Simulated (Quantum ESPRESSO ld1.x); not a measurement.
Th+, configuration [Rn] 7s2 7p1 (not the ground configuration). Calculated with ld1.x of Quantum ESPRESSO 7.5: scalar-relativistic Kohn-Sham, LDA (Slater exchange, Perdew-Wang correlation), spin-polarised, spherical densities, point nucleus; open shells are filled with parallel spins first.

Radial electron density D(r) = 4 pi r^2 rho(r):

r (bohr),D(r) (e/bohr),spin D(r)
0.0006544,11.15,-0.0000111
0.0007679,13.90,-0.0000137
0.0009084,17.45,-0.0000170
0.001066,21.58,-0.0000207
0.001251,26.54,-0.0000249
0.001468,32.45,-0.0000296
0.001723,39.41,-0.0000346
0.002022,47.47,-0.0000395
0.002392,57.12,-0.0000438
0.002807,67.35,-0.0000457
0.003293,78.38,-0.0000437
0.003865,89.83,-0.0000345
0.004536,101.1,-0.0000137
0.005323,111.6,0.0000254
0.006296,120.6,0.0000968
0.007389,126.5,0.000207
0.008671,129.1,0.000374
0.01018,128.0,0.000618
0.01194,124.0,0.000956
0.01401,118.5,0.00140
0.01658,114.2,0.00197
0.01945,114.4,0.00258
0.02283,121.4,0.00315
0.02679,135.3,0.00353
0.03144,153.1,0.00353
0.03719,169.5,0.00295
0.04364,175.7,0.00185
0.05121,169.5,0.000568
0.0601,154.5,-0.000174
0.07052,141.2,0.000428
0.08276,140.2,0.00261
0.0979,153.5,0.00547
0.1149,166.8,0.00650
0.1348,163.5,0.00442
0.1582,139.7,0.000831
0.1857,111.7,0.000221
0.2179,101.0,0.00523
0.2577,110.9,0.0119
0.3025,119.5,0.0112
0.3549,108.0,0.00335
0.4165,80.18,0.0000333
0.4888,54.18,0.0108
0.5782,40.80,0.0267
0.6785,36.56,0.0252
0.7963,31.59,0.00669
0.9344,23.75,-0.00111
1.097,16.38,0.0242
1.287,11.76,0.0649
1.522,8.943,0.0760
1.786,6.612,0.0393
2.096,4.332,-0.00212
2.46,2.624,0.0144
2.887,1.712,0.109
3.388,1.296,0.235
4.008,0.9790,0.313
4.703,0.6477,0.289
5.519,0.3454,0.196
6.477,0.1435,0.0981
7.6,0.04517,0.0355
8.919,0.01044,0.00907
10.55,0.001539,0.00143
12.38,0.0001646,0.000159

D(r) has 4 maxima, at r = 0.00895, 0.0436, 0.122, 0.302 bohr, and minima at 0.0178, 0.0770, 0.216 bohr, inside which lie 1.84, 10.84, 30.10 electrons.

Run time: the calculation behind this took 1.9 s of wall time on one thread (processor not recorded).
